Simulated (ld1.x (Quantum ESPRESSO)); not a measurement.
# PBE PAW dataset for protactinium, scalar-relativistic all-electron reference.

Input for ld1.x (Quantum ESPRESSO) 7.5:

```
&input
   title='Pa', zed=91., rel=1, dft='PBE', iswitch=3,
   config='[Rn] 5f2 6d1 7s2 7p0',
   nld=4, rlderiv=4.30, eminld=-5.0, emaxld=5.0, deld=0.02
 /
 &inputp
   pseudotype=3, lpaw=.true., tm=.true., lloc=-1, rcloc=3.95,
   nlcc=.true., new_core_ps=.true., rcore=1.30,
   which_augfun='PSQ', rmatch_augfun_nc=.true.,
   file_pseudopw='Pa.UPF', file_wfcaegen='ae.wfc', file_wfcncgen='nc.wfc', file_beta='beta', file_chi='chi', file_wfcusgen='us.wfc'
 /
8
6S  1  0   2.00   0.00  1.90  2.30  0.0
7S  2  0   2.00   0.00  1.90  2.30  0.0
6P  2  1   6.00   0.00  2.65  3.55  0.0
7P  3  1   0.00   0.00  2.65  3.55  0.0
6D  3  2   1.00   0.00  2.90  3.95  0.0
6D  3  2   0.00   4.55  2.90  3.95  0.0
5F  4  3   2.00   0.00  1.55  1.90  0.0
5F  4  3   0.00   0.25  1.55  1.90  0.0
 &test
   configts(1)='5f2 6s2 6p6 6d1 7s2 7p0'
 /
```

Command:

```bash
ld1.x < Pa.in > Pa.out
```

Resulting log (shortened: banner, matrices, multipoles, cross overlaps and the repeated all-electron block are left out):

```
[... start of the log left out ...]
     s(7P/7P) =  1.000000  <r> =   6.1627  <r2> =   43.6164  r(max) =   5.0236

     ------------------------ End of All-electron run ------------------------

     --------------------- Generating PAW atomic setup --------------------

      Generating local potential from pseudized AE potential:
      Matching radius rcloc =   3.9500

      Local pseudo, rcloc= 3.912 Estimated cut-off energy=     1.59 Ry

      Computing core charge for nlcc:

       r > 1.30 : true rho core
      Core charge pseudized with two Bessel functions
      Integrated core pseudo-charge :  22.17
      Wfc-us  6S rcutus= 2.314  Estimated cut-off energy=    10.32 Ry
      Wfc-us  7S rcutus= 2.314  Estimated cut-off energy=    20.45 Ry
      Wfc-us  6P rcutus= 3.540  Estimated cut-off energy=     7.10 Ry
      Wfc-us  7P rcutus= 3.540  Estimated cut-off energy=    13.27 Ry
      Wfc-us  6D rcutus= 3.912  Estimated cut-off energy=     7.57 Ry
      Wfc-us  6D rcutus= 3.912  Estimated cut-off energy=    13.19 Ry
      Wfc-us  5F rcutus= 1.895  Estimated cut-off energy=    43.92 Ry
      Wfc-us  5F rcutus= 1.895  Estimated cut-off energy=    46.70 Ry

     Required augmentation: PSQ   radius:    3.950000

     Q pseudized with Bessel functions
     Expected ecutrho=     242.8986 due to l1=  3   l2=  3

 %%%%%%%%%%%%%%%%%%%%%%%%%%%%%%%%%%%%%%%%%%%%%%%%%%%%%%%%%%%%%%%%%%%%%%%%%%%%%%
     Error in routine new_paw_hamiltonian (1):
     negative rho
 %%%%%%%%%%%%%%%%%%%%%%%%%%%%%%%%%%%%%%%%%%%%%%%%%%%%%%%%%%%%%%%%%%%%%%%%%%%%%%

     stopping ...
```

The run stopped because the spherical valence density built from the smooth waves and the augmentation charge turned negative at some radius.

The run took about 0.22 s on one core of a shared server CPU.
